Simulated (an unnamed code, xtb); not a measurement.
One start relaxed at several levels (xtb for GFN2-xTB, else the unnamed code in def2-TZVP; the unnamed code runs unrestricted): Ge2H3O2, drawn as [OH][Ge]([OH])=[GeH].

```xyz
7

O      1.3305    -1.5626     0.6472
Ge     1.0667     1.3327    -1.1802
O     -1.4645     0.0377     0.9737
Ge     0.1411    -0.2924     0.1197
H      1.1479    -2.5442     0.5447
H     -0.0669     2.4219    -1.6045
H     -2.1548     0.6069     0.4992
```
Charge 0, spin multiplicity 2.

Bonds are judged by distance (1.2 times the sum of covalent radii, 1.32 for bridging hydrogen, 1.5 where pieces are held stiffly; atoms across a flat four-ring of two O, N, S or halogen bridges, and doubly bridged s-block atoms, are not joined).

The multiplicity alone is fixed; the levels may sit in different spatial states.

```json
[
 {"level": "GFN2-xTB", "first stationary point": "minimum", "lowering from it (kcal/mol)": "0.0", "final structure": "same bonds", "point group": "Cs", "Ge–Ge bonds (Å)": "2.495", "Ge–O bonds (Å)": "1.771 to 1.805", "Ge–H bonds (Å)": "1.625", "lowest mode (cm⁻¹)": "39", "rough cost (core-s, shared machine)": "-"},
 {"level": "PBE", "first stationary point": "minimum", "lowering from it (kcal/mol)": "0.0", "final structure": "same bonds", "point group": "Cs", "Ge–Ge bonds (Å)": "2.441", "Ge–O bonds (Å)": "1.788 to 1.805", "Ge–H bonds (Å)": "1.623", "lowest mode (cm⁻¹)": "86", "rough cost (core-s, shared machine)": "200"},
 {"level": "PBE0", "first stationary point": "minimum", "lowering from it (kcal/mol)": "0.0", "final structure": "same bonds", "point group": "Cs", "Ge–Ge bonds (Å)": "2.419", "Ge–O bonds (Å)": "1.759 to 1.775", "Ge–H bonds (Å)": "1.607", "lowest mode (cm⁻¹)": "94", "rough cost (core-s, shared machine)": "400"}
]
```

GFN2-xTB: Another start of this set ends 17.4 kcal/mol lower at this level (bonds 2 Ge–H, 3 Ge–O, 1 H–O; C1).
GFN2-xTB: This xTB method has no spin polarisation; the multiplicity only sets the occupations.
PBE, PBE0: At the end point <S²> = 0.75.
PBE0: Another start of this set ends 1.30 kcal/mol lower at this level (bonds 2 Ge–H, 3 Ge–O, 1 H–O; C1).
